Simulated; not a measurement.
CH3FGeO (`[F][GeH]1[CH2][O]1`) from Hartree–Fock to CCSD(T)

```xyz
7

F     0.9676   -0.7936   -1.8596
Ge    0.2578    0.3451   -0.7702
C    -0.5407   -0.3065    0.8057
O     0.8397    0.1120    0.9204
H     0.4262    1.7321   -1.3632
H    -1.2523    0.2919    1.3730
H    -0.6984   -1.3810    0.8940
```

Charge 0, multiplicity 1. Correlated methods include outer-core shells of Ge, which these sets cover unevenly. Scalar relativity is left out up to krypton. The geometry is a stationary point of PBE0-D4/def2-TZVP. Frozen core, restricted reference.

```tsv
basis	HF (Eh)	MP2 corr.
def2-SVP	-2288.81472	-0.73772
def2-TZVPP	-2289.35477	-0.90811
def2-QZVPP	-2289.40769	-1.22562
```

Q: Estimate the CCSD correlation energy and the (T) correction in each basis where they were run (hartree).

A: 
```
     basis  CCSD corr.       (T)
  def2-SVP    -0.74991  -0.02093
def2-TZVPP    -0.91461  -0.03549
```

Wall-clock times of runs on this molecule (7 atoms): PBE0-D4/def2-SVP single point, 1.4 s; PBE0-D4/def2-TZVP vibrational analysis, 1.8 min. They ran on 2 threads of Arm Neoverse V1. The hosts were shared, so the times are rough. The program was a development build.
